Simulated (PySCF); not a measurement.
GaMe2(OAc), C4H9GaO2.
Bonds: Ga1–C2, Ga1–C6, Ga1–O10, Ga1–O13, O10–C11, C11–C12, C11–O13. Hydrogens: H3, H4, H5 on C2; H7, H8, H9 on C6; H14, H15, H16 on C12.

Definitions: NICS(0) = −σiso at the ring centroid; NICS(1) = −σiso and NICS(1)zz = −σzz at ±1 Å along the ring normal z. Level: GIAO B3LYP/pcSseg-1 (pcSseg-2 on Ga) (PySCF, non-relativistic, gas phase) on the PBE0-D3(BJ)/def2-SVP geometry, one conformer. Spin–orbit coupling is left out although an atom past zinc is present.

Ring bond lengths (Å): Ga1–O10 2.044, O10–C11 1.266, C11–O13 1.266, O13–Ga1 2.039.

Question: Give the NICS values of each ring in ppm.

Answer: 
```tsv
ring	type	NICS(0)	NICS(1), two faces	NICS(1)zz, two faces	rms pucker (Å)	centre to ring atoms, mean (Å)
Ga1–O10–C11–O13	4-membered ring with Ga and 2 O	-2.0	-1.5 / -1.5	-0.5 / -0.7	0.00	1.15
```

Question: What can be read from them?

Answer: 
- Ga1–O10–C11–O13: mean NICS(1)zz -0.6 ppm, near zero. Ga1 has four or more neighbours; no verdict on aromaticity is drawn.

Question: What is the mean of the two in-plane components of NICS at the second NICS(1) probe listed for ring Ga1–O10–C11–O13, 1 Å off the ring?

Answer: The isotropic value is a third of the trace: (3 × -1.5 − (-0.7))/2 = -1.9 ppm.

Question: List the ring angles.

Answer: 
- Ga1–O10–C11–O13: Ga1 64.3°, O10 88.7°, C11 118.1°, O13 88.9°; sum 360.0° against 360° for a flat convex ring.

Question: What are the shieldings of the ring atoms and their hydrogens in the same run (means over atoms taken as equivalent)?

Answer: 
```json
{"atoms": "Ga1", "environment": "gallium bonded to 2 C and 2 O", "σ isotropic (ppm)": "1330.2", "principal values of the symmetric part, first atom (ppm)": "1026.1, 1164.4, 1800.2"}
{"atoms": "O10 (×2)", "environment": "oxygen bonded to C and Ga", "σ isotropic (ppm)": "-8.2", "principal values of the symmetric part, first atom (ppm)": "-165.7, -36.8, 175.3"}
{"atoms": "C11", "environment": "carbon bonded to C and 2 O", "σ isotropic (ppm)": "-16.2", "principal values of the symmetric part, first atom (ppm)": "-62.9, -54.1, 68.5"}
```

Question: How do the values depend on the level or the medium?

Answer: 
```
                               level  NICS(0), Ga1–O10–C11–O13  mean NICS(1)zz, Ga1–O10–C11–O13
B3LYP/pcSseg-1 (pcSseg-2 on Ga), gas                      -2.0                             -0.6
  PBE/pcSseg-1 (pcSseg-2 on Ga), gas                      -1.9                             -0.4
 PBE0/pcSseg-1 (pcSseg-2 on Ga), gas                      -2.2                             -0.7
```

The geometry is the same throughout.

Wall times with 16 atoms in the input: B3LYP/pcSseg-1 Ga:pcSseg-2 NMR shielding, 72 s; PBE0/pcSseg-1 Ga:pcSseg-2 NMR shielding, 1.8 min; PBE/pcSseg-1 Ga:pcSseg-2 NMR shielding, 2 min. They ran on one thread of Intel Xeon at 2.5 GHz. The times give a sense of scale, and aren't a controlled comparison. The hosts were shared, so the times are rough.
